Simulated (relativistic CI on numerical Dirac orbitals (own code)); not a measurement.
# Fr LXXXVII: sensitivity of the levels to the model

Base calculation: Dirac-Coulomb-Breit CI, orbitals from a KLI potential per configuration, a model potential for QED.

CI space: 1s, 2s, 2p, 3s, 3p, 3d, 4s, 4p, 4d, 4f, 5s, 5p, 5d, 5f, 5g, 6s, 6p, 6d. Levels of other configurations are missing.

The lowest level and the first level of each name with at least 55 % of one term (blank where a level has no safe partner in the second run):

```tsv
Level	Base (eV)	Shift (eV)
1s ²S1/2	0	0
2p ²P°1/2	85943	+210
2s ²S1/2	85996	+176
2p ²P°3/2	89437	+209
3p ²P°1/2	102969	+216
3s ²S1/2	102985	+206
3d ²D3/2	104009	+218
3p ²P°3/2	104011	+215
3d ²D5/2	104285	+217
4p ²P°1/2	108773	+217
4s ²S1/2	108780	+213
4d ²D3/2	109207	+218
4p ²P°3/2	109208	+217
4f ²F°5/2	109324	+218
```

Q: One thing was changed in a second run, which moved the levels as shown. Which?
A. QED terms removed
B. Breit term removed
C. configuration mixing switched off
D. non-relativistic limit

A: A. QED terms removed. QED shifts follow the density of s (and p1/2) electrons at the nucleus, so configurations move by their count of such electrons; where none moves, the smaller shifts of p3/2 electrons and of j = l + 1/2 against j = l − 1/2 set the pattern.

Of two timed runs behind this, the shorter took 0.26 s of wall time and the longer 1.3 s, on one thread (processor not recorded).
